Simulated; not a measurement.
Reactions of CH9AlNPSi (`C[SiH2]N[PH][AlH2]`).

Calculated with an electronic-structure code (gas phase, PBE0-D4/def2-TZVP geometries, no zero-point term in ΔE). CBS: MP2 limit from def2 TZ/QZ plus the TZ coupled-cluster correction, frozen cores. This one scheme is used for every species, atoms too. DFT in def2-TZVPP. No spin–orbit coupling; open shells (•) take unrestricted orbitals. Spin–orbit coupling would lower the free atoms: a little for Al, C, Si. Bonds to As, Br are less sure, by a few kJ/mol each and by 10 to 20 or more in all where they break to atoms, as the def2 sets lack core-valence functions. Scalar relativity is left out up to krypton. One conformer a species, not always the lowest.

```json
{"reaction": "`C[SiH2]N[PH][AlH2]` → Al• + C• + 9 H• + N• + P• + Si•", "CCSD/CBS(def2) (kJ/mol)": "4365", "ωB97X-V (kJ/mol)": "4463", "CCSD(T)/CBS(def2) (kJ/mol)": "4418"}
{"reaction": "`C[SiH2]N[PH][AlH2]` + `[AsH3]` → `C[SiH2][AsH2]` + `N[PH][AlH2]`", "CCSD/CBS(def2) (kJ/mol)": "28", "ωB97X-V (kJ/mol)": "28", "CCSD(T)/CBS(def2) (kJ/mol)": "27"}
{"reaction": "`C[SiH2]N[PH][AlH2]` + NH₃ → `N[PH][AlH2]` + `C[SiH2]N`", "CCSD/CBS(def2) (kJ/mol)": "12", "ωB97X-V (kJ/mol)": "10", "CCSD(T)/CBS(def2) (kJ/mol)": "14"}
{"reaction": "`C[SiH2]N[PH][AlH2]` + `O[AsH2]` → `C[SiH2][AsH]O` + `N[PH][AlH2]`", "CCSD/CBS(def2) (kJ/mol)": "33", "ωB97X-V (kJ/mol)": "31", "CCSD(T)/CBS(def2) (kJ/mol)": "31"}
{"reaction": "`C[SiH2]N[PH][AlH2]` + `[NH2][AlH2]` → `C[SiH2][NH][AlH2]` + `N[PH][AlH2]`", "CCSD/CBS(def2) (kJ/mol)": "1", "ωB97X-V (kJ/mol)": "1", "CCSD(T)/CBS(def2) (kJ/mol)": "1"}
{"reaction": "`C[SiH2]N[PH][AlH2]` → `N[PH][AlH2]` + `C[SiH]`", "CCSD/CBS(def2) (kJ/mol)": "290", "ωB97X-V (kJ/mol)": "301", "CCSD(T)/CBS(def2) (kJ/mol)": "293"}
{"reaction": "`C[SiH2]N[PH][AlH2]` + HBr → `C[SiH2]Br` + `N[PH][AlH2]`", "CCSD/CBS(def2) (kJ/mol)": "-44", "ωB97X-V (kJ/mol)": "-43", "CCSD(T)/CBS(def2) (kJ/mol)": "-42"}
{"reaction": "`C[SiH2]N[PH][AlH2]` + `O[SiH3]` → `C[SiH2]O[SiH3]` + `N[PH][AlH2]`", "CCSD/CBS(def2) (kJ/mol)": "-57", "ωB97X-V (kJ/mol)": "-56", "CCSD(T)/CBS(def2) (kJ/mol)": "-54"}
{"reaction": "`C[SiH2]N[PH][AlH2]` + `BN[SiH](C)C` → `BN([SiH2]C)[SiH](C)C` + `N[PH][AlH2]`", "CCSD/CBS(def2) (kJ/mol)": "9", "ωB97X-V (kJ/mol)": "9", "CCSD(T)/CBS(def2) (kJ/mol)": "8"}
{"reaction": "`C[SiH2]N[PH][AlH2]` + H₂S → `C[SiH2]NPS` + `[AlH3]`", "CCSD/CBS(def2) (kJ/mol)": "6", "ωB97X-V (kJ/mol)": "3", "CCSD(T)/CBS(def2) (kJ/mol)": "4"}
```

Largest T1 diagnostic: 0.018, for Al•.

Wall-clock times of runs on species here (2 to 21 atoms): PBE0-D4/def2-TZVPP single point (20 runs), 0.25 to 9 s each on 2 to 4 threads, plus one NVIDIA H100 GPU for one of the runs; wB97X-V/def2-TZVPP single point (20 runs), 0.45 to 15 s each on 2 to 4 threads, plus one NVIDIA H100 GPU for one of the runs; PBE0-D4/def2-TZVP relaxation (20 runs), 0.6 to 72 s each on 2 to 4 threads, plus one NVIDIA H100 GPU for one of the runs; CCSD(T)/def2-TZVPP single point (20 runs), 0.3 s to 17 min each on 2 to 4 threads, plus one NVIDIA H100 GPU for 2 of the runs; PBE0-D4/def2-TZVP vibrational analysis (17 runs), 2.9 s to 6.1 min each on 2 to 4 threads. They ran on various AMD EPYC and Arm Neoverse processors (where recorded). Some hosts and some GPUs were shared, and the program was a development build.
